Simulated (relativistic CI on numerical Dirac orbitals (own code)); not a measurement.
**Calculated levels, Db⁸⁶⁺**

Computed by Dirac-Coulomb-Breit CI, separate exchange-only KLI orbitals for each configuration, a model potential for QED, unscaled Slater integrals (own radial code, finite nucleus).

Configuration list (outside the closed core [Ne]): 3s2 3p6 3d, 3s2 3p5 3d2, 3s 3p6 3d2, 3s2 3p6 4s, 3s2 3p6 4p, 3s2 3p6 4d, 3s2 3p5 3d 4s, 3s2 3p6 4f, 3s2 3p5 3d 4p, 3s2 3p5 3d 4d, 3s2 3p5 3d 4f, 3s 3p6 3d 4s, 3s2 3p6 5s, 3s2 3p6 5p, 3s 3p6 3d 4p, 3s2 3p6 5d, 3s2 3p6 5f, 3s2 3p6 5g, 3p6 3d2 4p, 3s 3p6 3d 4d, 3p6 3d3, 3p5 3d4, 3p5 3d3 4s, 3p6 3d2 4s, 3p5 3d2 4s2, 3p6 3d2 4d, 3p5 3d3 4d, 3p5 3d2 4s 4d. Double excitations out of closed p, d and f shells are left out; levels of such configurations are missing from the list, as are those of other unlisted configurations, and high levels can miss mixing partners. These lack a partner that the ground configuration has and come out too high: 3s2 3p5 3d 4p, 3s2 3p5 3d 4f.

The lowest level is 3s2 3p6 3d 2D_3/2, with 100 % of that term; Hund's rules for 3s2 3p6 3d give 2D with J = 3/2, in agreement.

```csv
No.,Configuration,Term,J,E (10³ cm⁻¹),%,Landé g,Lifetime (s),jj configuration (%)
1,3s2 3p6 3d,2D,3/2,0.0,100,0.770,,3d3/2 (100)
2,3s2 3p6 3d,2D,5/2,3148.5,100,1.173,3.06e-09,3d5/2 (100)
3,3s2 3p5 3d2,4D°,3/2,3271.8,33,0.912,1.23e-10,3p3/2^3 3d3/2^2 (100)
4,3s2 3p5 3d2,4D°,1/2,3339.2,74,0.186,1.72e-11,3p3/2^3 3d3/2^2 (99)
5,3s2 3p5 3d2,4F°,5/2,3358.6,31,0.976,3.39e-11,3p3/2^3 3d3/2^2 (100)
6,3s2 3p5 3d2,2G°,7/2,3365.6,36,0.997,6.28e-04,3p3/2^3 3d3/2^2 (100)
7,3s2 3p5 3d2,2P°,3/2,3701.5,38,1.290,7.02e-11,3p3/2^3 3d3/2^2 (100)
8,3s2 3p5 3d2,4D°,5/2,6335.5,48,1.215,8.93e-10,3p3/2^3 3d3/2 3d5/2 (100)
9,3s2 3p5 3d2,4G°,9/2,6370.2,69,1.145,2.15e-09,3p3/2^3 3d3/2 3d5/2 (100)
10,3s2 3p5 3d2,4F°,7/2,6427.9,49,1.200,3.42e-11,3p3/2^3 3d3/2 3d5/2 (100)
11,3s2 3p5 3d2,4D°,3/2,6490.6,49,1.083,8.49e-12,3p3/2^3 3d3/2 3d5/2 (99)
12,3s2 3p5 3d2,2H°,11/2,6497.1,77,1.105,5.29e-06,3p3/2^3 3d3/2 3d5/2 (100)
13,3s2 3p5 3d2,4P°,5/2,6504.3,40,1.204,2.53e-11,3p3/2^3 3d3/2 3d5/2 (100)
14,3s2 3p5 3d2,2G°,7/2,6528.3,42,1.077,1.67e-10,3p3/2^3 3d3/2 3d5/2 (100)
15,3s2 3p5 3d2,2S°,1/2,6630.2,37,1.594,1.52e-10,3p3/2^3 3d3/2 3d5/2 (100)
16,3s2 3p5 3d2,2G°,7/2,6676.9,36,1.089,6.85e-11,3p3/2^3 3d3/2 3d5/2 (100)
17,3s2 3p5 3d2,4D°,5/2,6703.4,51,1.240,5.88e-11,3p3/2^3 3d3/2 3d5/2 (100)
18,3s2 3p5 3d2,2G°,9/2,6729.0,66,1.071,9.72e-08,3p3/2^3 3d3/2 3d5/2 (100)
19,3s2 3p5 3d2,4S°,3/2,6759.2,39,1.454,6.39e-11,3p3/2^3 3d3/2 3d5/2 (100)
20,3s2 3p5 3d2,2D°,3/2,6990.8,48,0.862,1.72e-13,3p3/2^3 3d3/2 3d5/2 (100)
21,3s2 3p5 3d2,2F°,5/2,7050.0,80,0.875,1.55e-13,3p3/2^3 3d3/2 3d5/2 (99)
22,3s2 3p5 3d2,2P°,1/2,7121.1,74,0.603,1.47e-13,3p3/2^3 3d3/2 3d5/2 (99)
23,3s2 3p5 3d2,4G°,11/2,9499.9,77,1.204,1.63e-09,3p3/2^3 3d5/2^2 (100)
24,3s2 3p5 3d2,2D°,5/2,9620.9,53,1.188,8.76e-11,3p3/2^3 3d5/2^2 (100)
25,3s2 3p5 3d2,4F°,9/2,9639.3,53,1.189,1.54e-09,3p3/2^3 3d5/2^2 (100)
26,3s2 3p5 3d2,2F°,7/2,9693.2,51,1.218,1.41e-12,3p3/2^3 3d5/2^2 (100)
27,3s2 3p5 3d2,2P°,1/2,9794.1,60,1.070,1.99e-10,3p3/2^3 3d5/2^2 (100)
28,3s2 3p5 3d2,2F°,7/2,9964.2,48,1.165,4.69e-13,3p3/2^3 3d5/2^2 (99)
29,3s2 3p5 3d2,2P°,3/2,10093.9,50,1.255,4.27e-12,3p3/2^3 3d5/2^2 (100)
30,3s2 3p5 3d2,2D°,5/2,10221.3,59,1.149,1.30e-13,3p3/2^3 3d5/2^2 (99)
31,3s2 3p5 3d2,2P°,3/2,10241.8,62,1.259,1.69e-13,3p3/2^3 3d5/2^2 (99)
32,3s2 3p5 3d2,4G°,5/2,19596.1,49,0.735,5.20e-14,3p1/2 3p3/2^4 3d3/2^2 (100)
33,3s2 3p5 3d2,2P°,1/2,20172.2,53,0.622,1.61e-14,3p1/2 3p3/2^4 3d3/2^2 (100)
34,3s2 3p5 3d2,2D°,3/2,20209.7,48,0.790,7.99e-15,3p1/2 3p3/2^4 3d3/2^2 (100)
35,3s2 3p5 3d2,4G°,7/2,22654.4,50,0.990,3.15e-12,3p1/2 3p3/2^4 3d3/2 3d5/2 (100)
36,3s2 3p5 3d2,2D°,5/2,22686.1,24,1.036,3.46e-13,3p1/2 3p3/2^4 3d3/2 3d5/2 (100)
37,3s2 3p5 3d2,4D°,3/2,22765.6,40,1.128,9.30e-13,3p1/2 3p3/2^4 3d3/2 3d5/2 (100)
38,3s 3p6 3d2,4F,3/2,22767.6,71,0.510,7.47e-15,3s 3d3/2^2 (100)
39,3s2 3p5 3d2,4P°,1/2,22810.5,49,1.752,1.30e-11,3p1/2 3p3/2^4 3d3/2 3d5/2 (100)
40,3s2 3p5 3d2,2H°,9/2,22823.2,56,0.984,1.30e-11,3p1/2 3p3/2^4 3d3/2 3d5/2 (100)
41,3s 3p6 3d2,4F,5/2,22897.2,35,1.015,7.32e-15,3s 3d3/2^2 (100)
42,3s 3p6 3d2,4P,1/2,23175.3,46,2.034,7.38e-15,3s 3d3/2^2 (100)
43,3s2 3p5 3d2,2D°,5/2,23189.1,32,1.119,1.25e-14,3p1/2 3p3/2^4 3d3/2 3d5/2 (100)
44,3s2 3p5 3d2,2F°,7/2,23240.0,53,1.078,1.31e-14,3p1/2 3p3/2^4 3d3/2 3d5/2 (100)
45,3s2 3p5 3d2,2P°,3/2,23322.9,38,1.309,1.22e-14,3p1/2 3p3/2^4 3d3/2 3d5/2 (100)
```

Energies count from the lowest computed level; ° marks odd parity; lifetimes are radiative, by E1, M1, E2, M2, E3 decay to levels of this space only. Filled j subshells are mostly left out of the jj labels.

The mean weight of the leading LS term, summed over parents, in these 45 levels is 53 %, and that of the leading jj configuration (from the same eigenvectors) 100 %, so jj coupling describes them better and the LS labels are nominal.

At this charge energies of transitions that change n are usually good to better than 1 %, and those within a shell (Δn = 0) to a few per cent.

LS names give the leading component of a level, which can be under half, so a name can repeat, a term be missing and a line seem to break the LS rules.

Time and hardware: the run behind this took 1.9 s of wall time on one thread of AMD EPYC 9R45 (Zen 5). The host was shared, so the time is rough.
